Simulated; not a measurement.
Gas-phase electronic energies from the program, PBE0-D4/def2-TZVP geometries. CBS: MP2 limit from def2 TZ/QZ plus the TZ coupled-cluster correction, frozen cores. DFT in def2-TZVPP. B3LYP here is the variant with VWN-RPA as its local correlation; programs differ in this. Elements past krypton have def2 core potentials. For Sn outer-core shells are correlated without core-valence functions, which leaves a few kJ/mol of doubt a bond. Each species was taken in one conformer, which may not be the lowest.

`[CH3][SnH2][AlH2]` + `C=C(O)SCF` → `C=[C](O)[SnH2][AlH2]` + `CSCF`  (formal exchange of groups at the Sn–C bond)

```json
{"level": "PBE-D4", "ΔE (kJ/mol)": "-15.2", "difference from CCSD(T)/CBS": "-11.2"}
{"level": "B3LYP-D4", "ΔE (kJ/mol)": "-2.9", "difference from CCSD(T)/CBS": "1.1"}
{"level": "ωB97X-V", "ΔE (kJ/mol)": "-4.2", "difference from CCSD(T)/CBS": "-0.2"}
{"level": "ωB97M-V", "ΔE (kJ/mol)": "-10.1", "difference from CCSD(T)/CBS": "-6.1"}
{"level": "PBE", "ΔE (kJ/mol)": "-11.8", "difference from CCSD(T)/CBS": "-7.8"}
{"level": "B3LYP", "ΔE (kJ/mol)": "2.8", "difference from CCSD(T)/CBS": "6.8"}
{"level": "SCS-MP2/def2-TZVPP", "ΔE (kJ/mol)": "2.3", "difference from CCSD(T)/CBS": "6.3"}
{"level": "MP2/def2-QZVPP", "ΔE (kJ/mol)": "-4.6", "difference from CCSD(T)/CBS": "-0.6"}
{"level": "SCS-MP2/def2-QZVPP", "ΔE (kJ/mol)": "1.1", "difference from CCSD(T)/CBS": "5.1"}
{"level": "HF/CBS(def2)", "ΔE (kJ/mol)": "17.1", "difference from CCSD(T)/CBS": "21.1"}
{"level": "CCSD(T)/CBS", "ΔE (kJ/mol)": "-4.0", "difference from CCSD(T)/CBS": "0"}
```

Largest T1 diagnostic among the species: 0.015.

In def2-TZVPP, CCSD(T) changes the Hartree–Fock value by −18.9 kJ/mol (the triples alone add −4.3 kJ/mol) and MP2 changes it by −20.5 kJ/mol. From PBE to PBE0 (25 % exact exchange), in def2-TZVPP and without D4, ΔE moves by +3.3 kJ/mol.

CCSD(T)/CBS has its own doubt, a few kJ/mol and more with outer-core shells, so smaller differences from it don't rank the levels.

Wall times of runs on species here (9 to 12 atoms): PBE-D4/def2-TZVPP single point (4 runs), 2 to 3.8 s each on 2 to 4 threads, plus one NVIDIA H100 GPU for one of the runs; wB97X-V/def2-TZVPP single point (4 runs), 3.7 to 13 s each on 2 to 4 threads, plus one NVIDIA H100 GPU for one of the runs; MP2/def2-QZVPP single point (4 runs), 3.9 to 25 s each on 2 to 4 threads, plus one NVIDIA H100 GPU for one of the runs; PBE0-D4/def2-TZVP vibrational analysis (2 runs), 2.3 to 2.8 min each on 2 threads. They ran on various AMD EPYC, Arm Neoverse and Intel Xeon processors. The hosts and some GPUs were shared, and the program was a development build.
